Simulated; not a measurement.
Mc, configuration [Rn] 5f14 6d10 7s2 7p3 (a chosen configuration; the ground configuration is not known). All-electron calculation, Dirac Kohn-Sham, PBE, spin-unpolarised, spherical densities, finite nucleus; open shells fill j = l - 1/2 first; Fermi nuclear charge, rms radius 6.1 fm (estimated from 0.836 A^(1/3) + 0.57 fm). Program: a radial shooting solver on a logarithmic mesh with Libxc functionals.

Normalised radial functions P(r) = r R(r) (large component), r in bohr:

r,6d5/2,7p3/2
0.0004367,0.0000,0.0002
0.0006063,0.0000,0.0004
0.0008416,0.0000,0.0007
0.001168,0.0000,0.0012
0.001622,0.0001,0.0021
0.002251,0.0002,0.0037
0.003125,0.0005,0.0064
0.004304,0.0011,0.0106
0.005975,0.0026,0.0173
0.008294,0.0062,0.0272
0.01151,0.0141,0.0400
0.01598,0.0306,0.0535
0.02219,0.0623,0.0614
0.0308,0.1155,0.0524
0.04276,0.1863,0.0154
0.05936,0.2419,-0.0434
0.0824,0.2087,-0.0820
0.1144,0.0192,-0.0400
0.1588,-0.2488,0.0701
0.2187,-0.3068,0.1048
0.3035,0.0408,-0.0334
0.4214,0.4505,-0.1564
0.585,0.2958,-0.0144
0.812,-0.3798,0.2177
1.127,-0.8878,0.1733
1.565,-0.8550,-0.1492
2.172,-0.5153,-0.4578
3.016,-0.2092,-0.5595
4.186,-0.0556,-0.4660
5.811,-0.0087,-0.2864
8.067,-0.0007,-0.1256
11.2,0.0000,-0.0350

6d5/2: eigenvalue -17.632 eV, 3 radial nodes at r = 0.117, 0.295, 0.684 bohr, <r> = 1.53 bohr, 90 % of the charge inside 2.28 bohr. 7p3/2: eigenvalue -2.563 eV, 5 radial nodes at r = 0.0469, 0.130, 0.286, 0.596, 1.37 bohr, <r> = 3.85 bohr, 90 % of the charge inside 5.96 bohr.

Cost: the calculation behind this took 0.25 s of wall time on one thread (processor not recorded).
